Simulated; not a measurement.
Reaction (ligand exchange at the Si–C bond): `C[SiH](O)[Si](O)(O)O` + H–F → `O[SiH](F)[Si](O)(O)O` + CH₄

Computed with an electronic-structure code on PBE0-D4/def2-TZVP structures; ΔE is electronic, products minus reactants. CCSD(T)/CBS adds triple-zeta CCSD(T) − MP2 to the extrapolated MP2 energy (def2 sets, frozen cores). This one scheme is used for every species. DFT in def2-TZVPP. One conformer a species, not always the lowest.

`C[SiH](O)[Si](O)(O)O`:

```xyz
15

C     1.484   -1.737   -0.410
Si    1.143    0.064   -0.085
O     1.578    0.939   -1.422
Si   -1.116    0.541    0.344
O    -1.284    1.990   -0.417
O    -2.216   -0.493   -0.302
O    -1.513    0.581    1.944
H     0.855   -2.112   -1.220
H     2.530   -1.883   -0.689
H     1.286   -2.332    0.485
H     1.954    0.492    1.099
H     1.011    1.692   -1.606
H    -2.173    2.323   -0.561
H    -2.621   -1.112    0.308
H    -0.918    1.049    2.533
```

H–F:

Z-matrix (Å, degrees):
```
F
H 1 0.920
```

`O[SiH](F)[Si](O)(O)O`:

```xyz
12

O     1.011   -0.477    1.970
Si   -0.425   -0.712    1.203
F    -0.639   -2.281    0.933
Si   -0.125    0.417   -0.827
O     1.475    0.361   -1.194
O    -0.906   -0.199   -2.126
O    -0.718    1.915   -0.564
H     1.091   -0.719    2.894
H    -1.555   -0.313    2.081
H     2.082    0.416   -0.452
H    -0.463   -0.907   -2.598
H    -0.828    2.499   -1.319
```

CH₄:

Z-matrix (Å, degrees):
```
C
H 1 1.090
H 1 1.090 2 109.5
H 1 1.090 2 109.5 3 -120.0
H 1 1.090 2 109.5 3 120.0
```

Question: Is it downhill or uphill in electronic energy at CCSD(T)/CBS, and by how much? (An estimate is asked.)

Answer: the program gave: Downhill: ΔE = -150.7 kJ/mol.

Question: What do these levels give: r2SCAN-D4, PBE0-D4, B2PLYP, PBE, MP2/def2-TZVPP, CCSD(T)/def2-TZVPP? (An estimate is asked.)

Answer: Computed: r2SCAN-D4 -155.8, PBE0-D4 -144.1, B2PLYP -161.8, PBE -147.0, MP2/def2-TZVPP -151.0, CCSD(T)/def2-TZVPP -151.5 kJ/mol.

Largest T1 diagnostic among the species: 0.012.

The D4 term adds +7.0 kJ/mol with B3LYP and +4.1 kJ/mol with PBE0; it sums over pairs of atoms, weighted by their polarisabilities, and B3LYP, whose exchange is more repulsive, gets the larger term. In def2-TZVPP, CCSD(T) changes the Hartree–Fock value by +27.0 kJ/mol (the triples alone add +3.4 kJ/mol) and MP2 changes it by +27.5 kJ/mol.

B3LYP here is the variant with VWN-RPA as its local correlation; programs differ in this.

Wall times of runs on species here (2 to 15 atoms): PBE0-D4/def2-TZVP vibrational analysis (2 runs), 1.2 to 1.7 s each on 2 threads; PBE0-D4/def2-TZVPP single point (4 runs), 0.15 to 11 s each on 2 threads, plus one NVIDIA H100 GPU for 2 of the runs; r2SCAN-D4/def2-TZVPP single point (4 runs), 0.5 to 11 s each on 2 threads, plus one NVIDIA H100 GPU for 2 of the runs; CCSD(T)/def2-TZVPP single point (4 runs), 0.25 to 68 s each on 2 threads, plus one NVIDIA H100 GPU for 2 of the runs; PBE0-D4/def2-TZVP relaxation (4 runs), 0.76 to 68 s each on 2 threads, plus one NVIDIA H100 GPU for 2 of the runs. The processor was AMD EPYC 7R13 (where recorded). Some hosts and some GPUs were shared, so the times are rough. The program was a development build.
